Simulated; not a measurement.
Results of a calculation; reference values are marked as such.
P3+, configuration [Ne] 3s2.

Code: a radial shooting solver on a logarithmic mesh with Libxc functionals. Model: scalar-relativistic Kohn-Sham, exchange-only B88, spin-polarised, spherical densities, finite nucleus; Fermi nuclear charge, rms radius 3.1889 fm.

Energy parts (hartree):
| part | energy |
|---|---|
| total | -339.42448 |
| kinetic | 340.97014 |
| electron-nucleus | -793.79037 |
| Hartree | 135.09802 |
| exchange | -21.70227 |

Orbitals (lengths in bohr, moments of r in powers of bohr):
| orbital | occ. | eigenvalue (hartree) | <r> | <r^2> | <r^4> |
|---|---|---|---|---|---|
| 1s | 2 | -78.05939 | 0.1036 | 0.01444 | 0.0005395 |
| 2s | 2 | -7.75325 | 0.5188 | 0.3208 | 0.1881 |
| 2p | 6 | -5.94557 | 0.4832 | 0.2928 | 0.1868 |
| 3s | 2 | -1.64361 | 1.674 | 3.203 | 15.98 |
| 3p | 0 | -1.26837 | 1.849 | 3.953 | 25.21 |
| 3d | 0 | -0.77496 | 2.257 | 5.995 | 63.34 |

The highest occupied level is 3s at -44.725 eV. The electron density at the nucleus is 2402 e/bohr^3 (large components only). For comparison, the ionisation energy in NIST's Atomic Spectra Database is 51.444 eV (measured). In exact Kohn-Sham theory the highest level is minus the ionisation energy, but local and semilocal functionals leave it too shallow, through self-interaction and a potential that decays too fast; potentials with the right tail come closer. Summed over all electrons, <r^2> = 8.833 bohr^2, which gives a Langevin (diamagnetic) susceptibility term of -7 x 10^-6 cm^3/mol. The density falls to 0.001 e/bohr^3 at r = 3.09 bohr.

The calculation behind this needed 0.11 s (wall time) on one thread (processor not recorded).
